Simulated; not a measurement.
Kinetic energies: the exact non-interacting value of the Kohn-Sham orbitals and orbital-free approximations, as 100 (|E| - |E exact|)/|E exact|, negative where the magnitude is too small. Species: Am2+ [Rn] 5f7; Tb4+ [Xe] 4f7; Ho64+ [He] 2s1; Br2+ [Ar] 3d10 4s2 4p3. Calculated with a radial shooting solver on a logarithmic mesh with Libxc functionals: non-relativistic Kohn-Sham, r2SCAN, spin-polarised, spherical densities, point nucleus; meta-GGA in the generalised Kohn-Sham scheme. Every spin shell is full or empty, so the densities are truly spherical. Functionals are evaluated on that one density, not self-consistently.

functional,Am2+,Tb4+,Ho64+,Br2+
exact (hartree),27695.0,11223.9,4981.80,2571.49
Thomas-Fermi,-4.35,-4.96,-9.96,-5.93
von Weizsacker,-66.58,-61.87,-7.71,-53.13
TF + vW,+29.08,+33.17,+82.33,+40.94
TF + vW/9,-0.63,-0.72,+0.29,-0.72
TF + vW/5,+2.34,+2.67,+8.50,+3.44
LC94,+0.05,0.00,+0.10,+0.04
APBEK,+0.07,+0.04,+0.05,+0.11
revAPBEK,+0.19,+0.19,+0.85,+0.33
Perdew 92,-0.63,-0.71,+0.32,-0.71
Thakkar,-0.80,-0.73,+0.27,-0.47
Pearson,-0.77,-0.91,-4.12,-1.08
LKT,+14.95,+17.30,+54.30,+22.09
PG1,+11.63,+13.52,+47.16,+17.47
DePristo-Kress,-0.18,-0.19,-0.19,-0.07
Ernzerhof,-0.44,-0.48,+3.12,-0.37

Timing: 4 timed runs behind this took 0.07 to 0.32 s of wall time each, on one thread (processor not recorded).
